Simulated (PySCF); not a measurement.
A calculated (r2SCAN0, PySCF 2.14, aug-cc-pVTZ-DK3, scalar relativity by spin-free X2C-1e) atom or ion has these occupied shells.

```csv
shell,electrons,orbital energy (eV),"rms radius, mean of both spins (bohr)"
1s,2,-95713.1,0.0172
2s,2,-17408.0,0.0694
2p,6,-14895.2,0.0644
3s,2,-4271.0,0.177
3p,6,-3549.2,0.181
3d,10,-2804.1,0.165
4s,2,-1016.0,0.386
4p,6,-776.44,0.412
4d,10,-496.60,0.436
4f,14,-195.41,0.454
5s,2,-187.39,0.840
5p,6,-117.27,0.950
5d,10,-35.360,1.21
6s,2,-14.186,2.14
6p,6,-1.138,3.07
```

Question: Name the element and its charge.

Answer: At⁻ (astatine, charge -1), in [Rn], closed-shell 1S.
